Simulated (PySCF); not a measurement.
Calculation: PySCF with TPSSh-D3(BJ)/def2-TZVP // BP86-D3(BJ)/def2-SVP. Gas-phase values, no solvent. One relaxed conformer stands for a flexible species; it need not be the lowest. 

Reference species: [Nb(Cl)(CH3)4] (neutral, multiplicity 1).

- HOMO: -6.95 eV
- mean distance from the central atom to its bonded neighbours: 2.203 Å

Changed species: [Nb(Cl)3(CH3)2] (2 of 5 Cl replaced by CH3; the reference has 4 of 5 Cl replaced by CH3).

Task: Give the shifts of the HOMO and mean distance from the central atom to its bonded neighbours.

Result: the HOMO falls by 0.48 eV, to -7.43 eV; the mean distance from the central atom to its bonded neighbours rises by 0.057 Å, to 2.260 Å.
